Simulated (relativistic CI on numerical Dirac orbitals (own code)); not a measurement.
**Energy levels of Ga⁹⁺**

Computed by Dirac-Coulomb-Breit CI, orbitals from a KLI potential per configuration, model QED, unscaled Slater integrals (own radial code, finite nucleus).

Configurations in the expansion (outside the closed core [Ne]): 3s2 3p6 3d4, 3s2 3p5 3d5, 3s 3p6 3d5, 3s2 3p6 3d3 4s, 3s2 3p6 3d3 4p, 3s2 3p6 3d3 4d, 3s2 3p6 3d2 4s 4p, 3s2 3p6 3d3 4f, 3s2 3p6 3d3 5s, 3s2 3p6 3d3 5p, 3s2 3p5 3d4 4s, 3s2 3p6 3d3 5d, 3s2 3p6 3d2 4p 4d, 3s2 3p6 3d3 5f, 3s2 3p5 3d4 4p, 3s2 3p6 3d3 5g, 3s2 3p6 3d3 6s, 3s2 3p6 3d3 6p, 3s2 3p6 3d3 6d, 3s2 3p5 3d4 4d, 3s 3p6 3d4 4s, 3s 3p6 3d4 5s, 3s 3p6 3d4 6s, 3p6 3d6, 3p5 3d7, 3s2 3p6 3d2 4s2, 3s2 3p6 3d 4s2 4p, 3s2 3p6 3d 4s2 4d, 3s2 3p6 3d 4s2 4f, 3s2 3p6 3d2 4p2, 3s2 3p6 3d 4s 4p2, 3s2 3p6 3d 4p3, 3s2 3p6 3d 4p2 4d, 3s2 3p6 3d 4p2 4f, 3s2 3p6 3d2 4s 4d, 3s2 3p6 3d 4s 4p 4d, 3s2 3p6 3d 4s 4d2, 3s2 3p6 3d 4s 4d 4f, 3s2 3p6 3d2 4d2, 3s2 3p6 3d 4p 4d2, 3s2 3p6 3d 4d3, 3s2 3p6 3d 4d2 4f, 3s 3p6 3d3 4s2, 3s 3p6 3d2 4s2 4p, 3s 3p6 3d2 4s2 4d, 3s 3p6 3d2 4s2 4f, 3p6 3d5 4s, 3p5 3d6 4s. Double excitations out of closed p, d and f shells are left out; levels of such configurations are missing from the list, as are those of other unlisted configurations, and high levels can miss mixing partners. These lack a partner that the ground configuration has and come out too high: 3s2 3p5 3d4 4p, 3s2 3p5 3d4 4d.

The lowest level is 3s2 3p6 3d4 5D_0, with 99 % of that term; Hund's rules for 3s2 3p6 3d4 give 5D with J = 0, in agreement.

```
No.  Configuration  Term  J  E (cm⁻¹)    %  Next component (%)  Landé g                jj configuration (%)
  1    3s2 3p6 3d4    5D  0         0   99                1 3P                         3d3/2^2 3d5/2^2 (64)
  2    3s2 3p6 3d4    5D  1       632   99                1 3P    1.500                  3d3/2^3 3d5/2 (57)
  3    3s2 3p6 3d4    5D  2      1765   99                        1.499                3d3/2^2 3d5/2^2 (67)
  4    3s2 3p6 3d4    5D  3      3263   99                        1.499                3d3/2^2 3d5/2^2 (47)
  5    3s2 3p6 3d4    5D  4      5018   99                1 3F    1.498                  3d3/2 3d5/2^3 (43)
  6    3s2 3p6 3d4    3P  0     42759   95                3 1S                                 3d3/2^4 (60)
  7    3s2 3p6 3d4    3H  4     43956   90                5 3G    0.829                  3d3/2^3 3d5/2 (50)
  8    3s2 3p6 3d4    3H  5     45392   95                5 3G    1.041                3d3/2^2 3d5/2^2 (83)
  9    3s2 3p6 3d4    3P  1     46553   98                1 5D    1.493                  3d3/2^3 3d5/2 (40)
 10    3s2 3p6 3d4    3H  6     46645   98                2 1I    1.163                3d3/2^2 3d5/2^2 (52)
 11    3s2 3p6 3d4    3F  3     49189   77               22 3G    1.008                3d3/2^2 3d5/2^2 (56)
 12    3s2 3p6 3d4    3F  2     49429   99                1 1D    0.669                3d3/2^2 3d5/2^2 (53)
 13    3s2 3p6 3d4    3F  4     49869   79               12 3G    1.194                3d3/2^2 3d5/2^2 (36)
 14    3s2 3p6 3d4    3P  2     51971   97                2 3D    1.492                  3d3/2 3d5/2^3 (41)
 15    3s2 3p6 3d4    3G  3     54741   77               23 3F    0.825                  3d3/2 3d5/2^3 (58)
 16    3s2 3p6 3d4    3G  4     55673   81               13 3F    1.069                3d3/2^2 3d5/2^2 (67)
 17    3s2 3p6 3d4    3G  5     56655   95                5 3H    1.191                  3d3/2 3d5/2^3 (83)
 18    3s2 3p6 3d4    3D  3     66934   98                1 1F    1.330                  3d3/2 3d5/2^3 (47)
 19    3s2 3p6 3d4    1I  6     67392   98                2 3H    1.002                  3d3/2 3d5/2^3 (52)
 20    3s2 3p6 3d4    3D  2     67489   95                2 1D    1.167                3d3/2^2 3d5/2^2 (30)
 21    3s2 3p6 3d4    3D  1     68244   99                1 3P    0.506                  3d3/2 3d5/2^3 (55)
 22    3s2 3p6 3d4    1G  4     68558   91                5 3F    1.007                        3d5/2^4 (38)
 23    3s2 3p6 3d4    1S  0     74880   96                4 3P                           3d3/2 3d5/2^3 (55)
 24    3s2 3p6 3d4    1D  2     85890   96                2 3D    1.003                3d3/2^2 3d5/2^2 (36)
 25    3s2 3p6 3d4    1F  3     95717   97                2 3F    1.002                  3d3/2 3d5/2^3 (56)
 26    3s2 3p6 3d4    3P  2    112233   99                1 1D    1.495                3d3/2^2 3d5/2^2 (58)
 27    3s2 3p6 3d4    3F  4    113525   99                1 1G    1.247                3d3/2^2 3d5/2^2 (73)
 28    3s2 3p6 3d4    3F  2    114006   99                        0.669                3d3/2^2 3d5/2^2 (58)
 29    3s2 3p6 3d4    3F  3    114342   97                2 1F    1.081                  3d3/2 3d5/2^3 (78)
 30    3s2 3p6 3d4    3P  1    116190  100                        1.499                  3d3/2 3d5/2^3 (85)
 31    3s2 3p6 3d4    3P  0    118118   99                                                     3d5/2^4 (56)
 32    3s2 3p6 3d4    1G  4    129402   99                1 3F    1.001                  3d3/2 3d5/2^3 (60)
 33    3s2 3p6 3d4    1D  2    170033   99                        0.999                3d3/2^2 3d5/2^2 (60)
 34    3s2 3p6 3d4    1S  0    220854   99                                             3d3/2^2 3d5/2^2 (67)
 35    3s2 3p5 3d5   7P°  4    563123  100                        1.750        3p3/2^3 3d3/2^2 3d5/2^3 (43)
 36    3s2 3p5 3d5   7P°  3    575248   96               4 5P°    1.908        3p3/2^3 3d3/2^2 3d5/2^3 (31)
 37    3s2 3p5 3d5   7P°  2    586387   94               5 5P°    2.308  3p1/2 3p3/2^4 3d3/2^2 3d5/2^3 (25)
 38    3s2 3p5 3d5   5P°  1    620898   99                        2.494        3p3/2^3 3d3/2^2 3d5/2^3 (47)
 39    3s2 3p5 3d5   5G°  6    625600   93               6 5H°    1.324        3p3/2^3 3d3/2^2 3d5/2^3 (49)
 40    3s2 3p5 3d5   5P°  2    627030   92               5 7P°    1.851        3p3/2^3 3d3/2^2 3d5/2^3 (24)
 41    3s2 3p5 3d5   5G°  5    627689   92               6 5H°    1.256        3p3/2^3 3d3/2^2 3d5/2^3 (48)
 42    3s2 3p5 3d5   5G°  4    629784   92               5 5H°    1.141        3p3/2^3 3d3/2^2 3d5/2^3 (39)
 43    3s2 3p5 3d5   5G°  3    631705   92               4 3F°    0.919        3p3/2^3 3d3/2^2 3d5/2^3 (33)
 44    3s2 3p5 3d5   5G°  2    633319   93               6 3F°    0.357        3p3/2^3 3d3/2^2 3d5/2^3 (30)
 45    3s2 3p5 3d5   5P°  3    633826   93               3 7P°    1.664        3p3/2^3 3d3/2^2 3d5/2^3 (26)
```

Energies count from the lowest computed level; ° marks odd parity. Filled j subshells are mostly left out of the jj labels.

The mean weight of the leading LS term, summed over parents, in these 45 levels is 95 %, and that of the leading jj configuration (from the same eigenvectors) 51 %, so LS coupling describes them better.

At this charge energies of transitions that change n are usually good to better than 1 %, and those within a shell (Δn = 0) to a few per cent. Terms inside the open d or f shell come out 10 to 20 % too wide with unscaled integrals.

Landé's interval rule says that E(J) − E(J−1) = AJ with one A. For the ground term the intervals give A = 631.7, 566.7, 499.2, 439.0 cm⁻¹ for J = 1, 2, 3, 4; the multiplet is regular.

Time and hardware: the run behind this needed 9.1 s of wall time on one thread of Intel Xeon 6975P-C (Granite Rapids). The host was shared with other jobs, which can slow a run.
